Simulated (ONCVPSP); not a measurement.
Pseudopotential generation for Bi (Z = 83): ONCV, PBEsol, scalar-relativistic.

Input for ONCVPSP 4.0.1:

```
# ATOM AND REFERENCE CONFIGURATION
# atsym  z   nc   nv     iexc    psfile
  Bi 83.00   13    2  -116133      upf
#
#   n    l    f
    1    0    2.00
    2    0    2.00
    2    1    6.00
    3    0    2.00
    3    1    6.00
    3    2   10.00
    4    0    2.00
    4    1    6.00
    4    2   10.00
    4    3   14.00
    5    0    2.00
    5    1    6.00
    5    2   10.00
    6    0    2.00
    6    1    3.00
#
# PSEUDOPOTENTIAL AND OPTIMIZATION
# lmax
    2
#
#   l,   rc,      ep,       ncon, nbas, qcut
    0    1.55    0.00    4    8    3.80
    1    1.90    0.00    4    9    4.10
    2    1.50    0.21    4    7    6.00
#
# LOCAL POTENTIAL
# lloc, lpopt,  rc(5),   dvloc0
    4    5    1.30    0.00
#
# VANDERBILT-KLEINMAN-BYLANDER PROJECTORs
# l, nproj, debl
    0    1    2.80
    1    2    2.60
    2    1    1.30
#
# MODEL CORE CHARGE
# icmod, fcfact, rcfact
    2    0.35    0.85
#
# LOG DERIVATIVE ANALYSIS
# epsh1, epsh2, depsh
   -2.00    5.00    0.02
#
# OUTPUT GRID
# rlmax, drl
    6.00    0.01
#
# TEST CONFIGURATIONS
# ncnf
    4
# nvcnf
#   n    l    f
    2
    6    0    2.00
    6    1    2.00
#
    2
    6    0    2.00
    6    1    1.00
#
    2
    6    0    2.00
    6    1    0.00
#
    2
    6    0    1.00
    6    1    3.00
#
```

Command:

```bash
oncvpsp.x < Bi.dat > Bi.out
```

The program printed (shortened: citation, most of the input echo, consistency checks and plot data are left out):

```
ONCVPSP  (Optimized Norm-Conservinng Vanderbilt PSeudopotential)
scalar-relativistic version 4.0.1

#   n    l    f        energy (Ha)
    1    0    2.00    -3.3316169E+03
    2    0    2.00    -5.9860588E+02
    2    1    6.00    -5.1199663E+02
    3    0    2.00    -1.4448936E+02
    3    1    6.00    -1.1975415E+02
    3    2   10.00    -9.4935187E+01
    4    0    2.00    -3.3150641E+01
    4    1    6.00    -2.5047887E+01
    4    2   10.00    -1.5797426E+01
    4    3   14.00    -5.6091664E+00
    5    0    2.00    -5.7992959E+00
    5    1    6.00    -3.5214776E+00
    5    2   10.00    -9.9446103E-01
    6    0    2.00    -5.3415913E-01
    6    1    3.00    -1.6895582E-01

Reference configufation results
  iterations    22
  all-electron total energy (Ha)   -2.15250694D+04

Begin loop to  construct optimized pseudo wave functions
and semi-local pseudopoentials for all angular momenta

Calculating optimized projector #   1

 for l=   0

    Fraction of norm inside rc  0.183614
    Optimizing pswf for qcut=   3.80 a_B^-1,  ecut=   7.22 Ha

optimize: ERROR ps0norm > uunorm, code will stop
```

The run stopped because the continuity conditions at rc already need more norm inside rc than the all-electron wave has, so norm conservation cannot be met.

The run took about 0.22 s on one core of a shared server CPU.
